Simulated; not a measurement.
A set of 12 reactions (isomerisation), with CCSD(T)/CBS values in kJ/mol:

| reaction | ΔE |
| --- | --- |
| `CC[Si]O[SiH3]` → `COC1[SiH2][SiH2]1` | 326.9 |
| `NC[NH][AlH2]` → `[CH3][Al]([NH2])[NH2]` | -230.9 |
| `BC(O)(F)Cl` → `OBC(F)Cl` | -217.2 |
| `B[Si](O)(F)Cl` → `O[SiH2]B(F)Cl` | 27.6 |
| `C[SiH2]CF` → `CC(F)[SiH3]` | 31.2 |
| `[SiH3]CC1[SiH2][SiH2]1` → `C[SiH2]C1[SiH2][SiH2]1` | -42.8 |
| `B[CH2][SnH2][Cl]` → `[BH2][SnH2][CH2]Cl` | 206.4 |
| `C=C=C(N)F` → `N=C=CCF` | -32.6 |
| `O[SiH]1C=C(F)N1` → `N#COC(F)[SiH3]` | 286.8 |
| `C[SiH]([SiH3])I` → `[SiH3]C([SiH3])I` | 133.8 |
| `CO[SiH](C)S` → `CO[SiH2]CS` | 130.6 |
| `O=[C](S)[GaH2]` → `[OH][Ga]1[CH2][S]1` | -138.5 |

Calculated with an electronic-structure code (gas phase, PBE0-D4/def2-TZVP geometries, no zero-point term in ΔE). CCSD(T)/CBS adds triple-zeta CCSD(T) − MP2 to the extrapolated MP2 energy (def2 sets, frozen cores). Functionals use def2-TZVPP. B3LYP here is the variant with VWN-RPA as its local correlation; programs differ in this. Elements past krypton have def2 core potentials. For Ga, I, Sn outer-core shells are correlated without core-valence functions, which leaves a few kJ/mol of doubt a bond. Scalar relativity is left out up to krypton. Each species was taken in one conformer, which may not be the lowest. Close contacts that the SMILES don't draw, and that count in the energies: O···B 1.81 Å in `BC(O)(F)Cl`; H···Si 1.62 Å in `C[SiH2]C1[SiH2][SiH2]1`; Cl···B 2.10 Å in `[BH2][SnH2][CH2]Cl`.

Question: Give the mean, mean absolute and largest difference (level minus CCSD(T)/CBS, kJ/mol) for: PBE-D4, r2SCAN-D4, PBE0-D4, B3LYP-D4, ωB97X-V, ωB97M-V, B2PLYP, PBE, B3LYP, HF/def2-TZVPP, SCS-MP2/def2-TZVPP, CCSD/def2-TZVPP, MP2/def2-QZVPP, MP2/CBS(def2). (Best estimate.)

Answer: The calculation gave: 
```json
{"level": "PBE-D4", "mean": "-1.4", "mean absolute": "15.0", "largest": "-48.8"}
{"level": "r2SCAN-D4", "mean": "1.7", "mean absolute": "8.8", "largest": "-32.5"}
{"level": "PBE0-D4", "mean": "1.0", "mean absolute": "10.7", "largest": "-36.6"}
{"level": "B3LYP-D4", "mean": "2.0", "mean absolute": "7.3", "largest": "37.3"}
{"level": "ωB97X-V", "mean": "1.6", "mean absolute": "8.5", "largest": "20.1"}
{"level": "ωB97M-V", "mean": "1.8", "mean absolute": "4.4", "largest": "18.9"}
{"level": "B2PLYP", "mean": "0.7", "mean absolute": "5.6", "largest": "18.7"}
{"level": "PBE", "mean": "-1.5", "mean absolute": "15.5", "largest": "-51.2"}
{"level": "B3LYP", "mean": "1.9", "mean absolute": "9.3", "largest": "35.0"}
{"level": "HF/def2-TZVPP", "mean": "8.2", "mean absolute": "20.6", "largest": "52.3"}
{"level": "SCS-MP2/def2-TZVPP", "mean": "-1.1", "mean absolute": "5.9", "largest": "-20.4"}
{"level": "CCSD/def2-TZVPP", "mean": "0.2", "mean absolute": "4.7", "largest": "-16.6"}
{"level": "MP2/def2-QZVPP", "mean": "-0.1", "mean absolute": "4.7", "largest": "-14.9"}
{"level": "MP2/CBS(def2)", "mean": "0.2", "mean absolute": "5.8", "largest": "-18.8"}
```

The largest T1 diagnostic in the set is 0.017, for `O=[C](S)[GaH2]` (customary mark 0.02).

CCSD(T)/CBS is a level of theory with its own doubt, and the functionals carry their triple-zeta basis error, so these figures describe this set and don't rank the functionals.

Wall-clock times of runs on species here (7 to 15 atoms): PBE-D4/def2-TZVPP single point (24 runs), 1 to 9 s each on 2 to 4 threads, plus one NVIDIA H100 GPU for 3 of the runs; r2SCAN-D4/def2-TZVPP single point (24 runs), 1.8 to 12 s each on 2 to 4 threads, plus one NVIDIA H100 GPU for 3 of the runs; wB97X-V/def2-TZVPP single point (24 runs), 2.9 to 12 s each on 2 to 4 threads, plus one NVIDIA H100 GPU for 3 of the runs; MP2/def2-QZVPP single point (23 runs), 3.3 to 37 s each on 2 to 4 threads, plus one NVIDIA H100 GPU for 3 of the runs; CCSD(T)/def2-QZVPP single point, 37 s on one NVIDIA H100 GPU, with 2 threads; CCSD(T)/def2-TZVPP single point (24 runs), 4.3 s to 8.8 min each on 2 to 4 threads, plus one NVIDIA H100 GPU for 4 of the runs. They ran on various AMD EPYC, Arm Neoverse and Intel Xeon processors (where recorded). Some hosts and some GPUs were shared, and the program was a development build.
